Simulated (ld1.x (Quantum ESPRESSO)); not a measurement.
## Nd: TM pseudisation with PBEsol, fully relativistic reference atom.

ld1.x (Quantum ESPRESSO) 7.5 input, shortened:

```
&input
   title='Nd', zed=60., rel=2, dft='PBESOL', iswitch=3,
   config='[Xe] 4f4 5d0 6s1.5 6p0', rel_dist='average'
 /
 &inputp
   pseudotype=2, tm=.true., lloc=1,
   nlcc=.true., new_core_ps=.true.
 /
4
5S  1  0   2.00   0.00  2.60  2.60  0.0
5D  3  2   0.00   0.00  2.80  2.80  0.0
4F  4  3   4.00   0.00  0.85  0.85  0.0
5P  2  1   6.00   0.00  1.65  1.65  0.0
 &test
   configts(1)='4f4 5s2 5p6 5d0 6s1.5 6p0'
 /
```

Open shells are filled in proportion to 2j + 1 (rel_dist='average').

Occupied shells without a wave of their own: 6s. They enter only through the test configuration that unscreens the potential, and ld1.x also counts them in the model core charge.

Calculated quality:

```
Configuration tests : 1 of 7 tests not solved or not reliable; not counted: 4f4 5s2 5p6 5d0 6s0 6p1 (solver errors, printed error -8.7 eV)
```

A Bessel basis up to 400 Ry misses an occupied level by 1.79 Ry, so cutoffs and ghosts were not judged. The potential misses its own reference levels by up to 2.1 eV, so it is not fit for use. ld1.x takes every shell without a wave as core, so the model core holds the 6s electrons as well and exchange and correlation see them twice. This cancels in the reference configuration, but the file is broken for other ones, and its errors say nothing about a proper core correction.

Generation and tests took about 3.2 s on one core of a shared server CPU.
